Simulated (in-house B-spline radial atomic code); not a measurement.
Whole-atom quantities along the 71-electron series, configuration [Xe] 4f14 5d3. Breit and QED terms are first order and not part of the total energy; the density at the nucleus is averaged over the nuclear charge. Computed with a B-spline radial code for spherical atoms: Dirac-Hartree-Fock, average of the configuration, finite nuclei.

```json
{"ion": "Np22+", "Z": "93", "E/Z² (Eh)": "-3.3152", "Σ<r²> (bohr²)": "10.745", "n(0)/Z³ (bohr⁻³)": "7.3558", "Lamb diamagnetic shielding (ppm)": "13900.9", "repulsion over attraction": "0.12167", "Breit energy (eV)": "1033.29", "self-energy (eV)": "966.19", "vacuum polarisation (eV)": "-231.82", "Dirac less non-relativistic energy (Eh)": "-2514.68"}
{"ion": "Pu23+", "Z": "94", "E/Z² (Eh)": "-3.3344", "Σ<r²> (bohr²)": "10.301", "n(0)/Z³ (bohr⁻³)": "7.6192", "Lamb diamagnetic shielding (ppm)": "14156.1", "repulsion over attraction": "0.12029", "Breit energy (eV)": "1074.26", "self-energy (eV)": "1012.64", "vacuum polarisation (eV)": "-246.58", "Dirac less non-relativistic energy (Eh)": "-2646.78"}
{"ion": "Am24+", "Z": "95", "E/Z² (Eh)": "-3.3537", "Σ<r²> (bohr²)": "9.8843", "n(0)/Z³ (bohr⁻³)": "8.009", "Lamb diamagnetic shielding (ppm)": "14416.8", "repulsion over attraction": "0.1189", "Breit energy (eV)": "1116.61", "self-energy (eV)": "1061.26", "vacuum polarisation (eV)": "-262.64", "Dirac less non-relativistic energy (Eh)": "-2785.64"}
{"ion": "Cm25+", "Z": "96", "E/Z² (Eh)": "-3.3732", "Σ<r²> (bohr²)": "9.4932", "n(0)/Z³ (bohr⁻³)": "8.5139", "Lamb diamagnetic shielding (ppm)": "14683.2", "repulsion over attraction": "0.1175", "Breit energy (eV)": "1160.39", "self-energy (eV)": "1112.14", "vacuum polarisation (eV)": "-280.08", "Dirac less non-relativistic energy (Eh)": "-2931.47"}
{"ion": "Bk26+", "Z": "97", "E/Z² (Eh)": "-3.3927", "Σ<r²> (bohr²)": "9.1252", "n(0)/Z³ (bohr⁻³)": "8.9725", "Lamb diamagnetic shielding (ppm)": "14953.9", "repulsion over attraction": "0.11612", "Breit energy (eV)": "1205.5", "self-energy (eV)": "1165.29", "vacuum polarisation (eV)": "-298.44", "Dirac less non-relativistic energy (Eh)": "-3083.38"}
{"ion": "Cf27+", "Z": "98", "E/Z² (Eh)": "-3.4123", "Σ<r²> (bohr²)": "8.7786", "n(0)/Z³ (bohr⁻³)": "9.4319", "Lamb diamagnetic shielding (ppm)": "15229.4", "repulsion over attraction": "0.11474", "Breit energy (eV)": "1252.03", "self-energy (eV)": "1220.82", "vacuum polarisation (eV)": "-317.92", "Dirac less non-relativistic energy (Eh)": "-3241.98"}
{"ion": "Es28+", "Z": "99", "E/Z² (Eh)": "-3.432", "Σ<r²> (bohr²)": "8.4515", "n(0)/Z³ (bohr⁻³)": "9.9445", "Lamb diamagnetic shielding (ppm)": "15510.8", "repulsion over attraction": "0.11336", "Breit energy (eV)": "1300.07", "self-energy (eV)": "1278.86", "vacuum polarisation (eV)": "-338.81", "Dirac less non-relativistic energy (Eh)": "-3407.92"}
{"ion": "Fm29+", "Z": "100", "E/Z² (Eh)": "-3.4518", "Σ<r²> (bohr²)": "8.1425", "n(0)/Z³ (bohr⁻³)": "10.457", "Lamb diamagnetic shielding (ppm)": "15797.6", "repulsion over attraction": "0.11199", "Breit energy (eV)": "1349.61", "self-energy (eV)": "1339.57", "vacuum polarisation (eV)": "-360.99", "Dirac less non-relativistic energy (Eh)": "-3581.12"}
```

Question: With what power of Z does the column «Breit energy (eV)» change over this range?

Answer: A fit of the logarithm of its size against log Z from Z = 93 to 100 has slope 3.68.

Cost: 16 timed runs behind this took 0.07 to 2 s of wall time each (median 0.57 s), on one thread (processor not recorded).
